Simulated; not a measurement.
`[SiH3][O][Mg][Cl]` + `CO[SiH](O)F` → `CO[SiH](F)O[SiH3]` + `[OH][Mg][Cl]`  (ligand exchange at the Si–O bond)

Calculated with an electronic-structure code (gas phase, PBE0-D4/def2-TZVP geometries, no zero-point term in ΔE). CCSD(T)/CBS adds triple-zeta CCSD(T) − MP2 to the extrapolated MP2 energy (def2 sets, frozen cores). For Mg outer-core shells are correlated without core-valence functions, which leaves a few kJ/mol of doubt a bond. One conformer a species, not always the lowest.

```tsv
species	HF/def2-TZVPP energy (Eh)
`[SiH3][O][Mg][Cl]`	-1024.89047
`CO[SiH](O)F`	-579.19304
`CO[SiH](F)O[SiH3]`	-869.34919
`[OH][Mg][Cl]`	-734.72856
```

Question: Work out ΔE.

Answer: ΔE = (-869.34919) + (-734.72856) − (-1024.89047) − (-579.19304) = 0.00576 Eh = +3.6 kcal/mol. CCSD(T)/CBS gives +4.1 kcal/mol.

Largest T1 diagnostic among the species: 0.011.

The D4 term adds −1.0 kcal/mol with B3LYP and −0.6 kcal/mol with PBE0; it sums over pairs of atoms, weighted by their polarisabilities, and B3LYP, whose exchange is more repulsive, gets the larger term.

B3LYP here is the variant with VWN-RPA as its local correlation; programs differ in this.

Wall-clock times of runs on species here: PBE0-D4/def2-TZVP vibrational analysis (3 runs), 8.5 s to 2.6 min each. They ran on 2 to 4 threads of Arm Neoverse V1 (where recorded). Some shared hosts; development build.
